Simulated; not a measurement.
Reactions of CH4ClFSeSi (`C[Se][SiH](F)Cl`).

Computed with an electronic-structure code on PBE0-D4/def2-TZVP structures; ΔE is electronic, products minus reactants. CBS: MP2 limit from def2 TZ/QZ plus the TZ coupled-cluster correction, frozen cores. This one scheme is used for every species. For Ga, Se outer-core shells are correlated without core-valence functions, which leaves a few kJ/mol of doubt a bond. Scalar relativity is left out up to krypton. Each species was taken in one conformer, which may not be the lowest.

Task: Order these by ΔE at CCSD(T)/CBS, lowest first. (An estimate is asked.)
A. `C[Se][SiH](F)Cl` + `CC(C)BO` → `C[Se][SiH](O)F` + `CC(C)BCl`
B. `C[Se][SiH](F)Cl` + `NC=O` → `NC(=O)[SiH](F)Cl` + `C[SeH]`
C. `C[Se][SiH](F)Cl` + `CO[SiH](Cl)OC` → `CO[Si](Cl)(OC)[Se]C` + `F[SiH2]Cl`
D. `C[Se][SiH](F)Cl` + `C#N` → `N#C[SiH](F)Cl` + `C[SeH]`
E. `C[Se][SiH](F)Cl` + `[F][GaH2]` → `C[Se][GaH][F]` + `F[SiH2]Cl`
F. `C[Se][SiH](F)Cl` + `FB[SiH3]` → `F[SiH]([SiH3])Cl` + `C[Se]BF`
G. `C[Se][SiH](F)Cl` + `CC#C[SiH2]Cl` → `F[SiH](Cl)C#C[SiH2]Cl` + `C[Se]C`
H. `C[Se][SiH](F)Cl` + `[GaH3]` → `F[SiH2]Cl` + `C[Se][GaH2]`

Result: H (-0.58 eV), E (-0.48 eV), F (-0.35 eV), C (-0.06 eV), A (+0.28 eV), D (+0.38 eV), G (+0.57 eV), B (+0.82 eV).

Largest T1 diagnostic: 0.016, for `NC=O`.

Wall-clock times of runs on species here: PBE0-D4/def2-TZVP vibrational analysis (17 runs), 3.6 s to 5.1 min each. They ran on 2 to 4 threads of various AMD EPYC and Arm Neoverse processors (where recorded), plus one NVIDIA H100 GPU for one of the runs. Some shared hosts and GPUs; development build.
